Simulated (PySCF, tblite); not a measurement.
Isomers of C6H14NP, one GFN2-xTB conformer each. Single-point energies are computed at PBE0/pcSseg-1 (PySCF, gas phase, no added dispersion term), electronic only.

**Question.** Rank them by PBE0/pcSseg-1 energy, lowest first (kJ/mol).
A. `[CH3:1][N:2]=[P:3]1([CH3:4])[CH2:5][CH2:6][CH2:7][CH2:8]1` with N2–P3–C5–C6 148°, P3–C5–C6–C7 -40°, C5–C6–C7–C8 50°, C6–C7–C8–P3 -36°
B. `[CH3:1][N:2]([CH3:3])[CH2:4][PH:5][CH:6]1[CH2:7][CH2:8]1` with C1–N2–C4–P5 66°, N2–C4–P5–C6 156°, C4–P5–C6–C7 163°
C. `[CH2:1]=[C:2]([CH3:3])[P:4]([CH2:5][CH3:6])[NH:7][CH3:8]` with C1–C2–P4–C5 -128°, C2–P4–C5–C6 68°, C2–P4–N7–C8 -178°
D. `[CH2:1]=[CH:2][P:3]([NH2:4])[CH2:5][CH2:6][CH2:7][CH3:8]` with C1–C2–P3–N4 -157°, C2–P3–N4–H 76° and -166°, C2–P3–C5–C6 176°, P3–C5–C6–C7 178°, C5–C6–C7–C8 179°

**Answer.** A (0.0), D (13.5), C (31.4), B (103.4).

As drawn, the highest has a three-membered ring, which the lowest lacks. GFN2-xTB itself gives, in the same order: 0.0, 79.2, 74.7, 104.7. Both levels put the same isomer lowest; measured from each level's own lowest isomer, the values differ by up to 65.7 kJ/mol (C=CP(N)CCCC: 79.2 against 13.5).

**Question.** Which frontier levels, dipoles and rotational constants go with these structures?

**Answer.** 
```csv
SMILES,"HOMO (eV, PBE0/pcSseg-1)",LUMO (eV),dipole (D),"A, B, C (MHz)"
CN=P1(C)CCCC1,-5.56,0.92,3.31,"2358, 1376, 1186"
C=CP(N)CCCC,-5.93,-0.14,0.64,"3616, 686.0, 617.0"
C=C(C)P(CC)NC,-5.73,-0.09,0.83,"1891, 1382, 1034"
CN(C)CPC1CC1,-6.15,0.87,1.39,"4501, 744.6, 698.7"
```

**Question.** What happens when harmonic zero-point energies from GFN2-xTB frequencies are added?

**Answer.** 
```json
{"SMILES": "CN=P1(C)CCCC1", "ZPE (kJ/mol)": "496.7", "electronic (kJ/mol)": "0.0", "with ZPE (kJ/mol)": "0.0"}
{"SMILES": "C=CP(N)CCCC", "ZPE (kJ/mol)": "495.3", "electronic (kJ/mol)": "13.5", "with ZPE (kJ/mol)": "12.1"}
{"SMILES": "C=C(C)P(CC)NC", "ZPE (kJ/mol)": "494.3", "electronic (kJ/mol)": "31.4", "with ZPE (kJ/mol)": "29.0"}
{"SMILES": "CN(C)CPC1CC1", "ZPE (kJ/mol)": "493.2", "electronic (kJ/mol)": "103.4", "with ZPE (kJ/mol)": "99.8"}
```

The zero-point energies span 3.5 kJ/mol. The order is unchanged.

Wall time of the runs with 22 atoms in the input, where recorded: PBE0/pcSseg-1 NMR shielding in PySCF (4 runs), 30 s to 2.7 min each. They ran on one thread of Arm Neoverse V2 or Intel Xeon Platinum 8259CL (where recorded). Each time covers all that its run computed. Some hosts were shared with other jobs, which can slow a run.
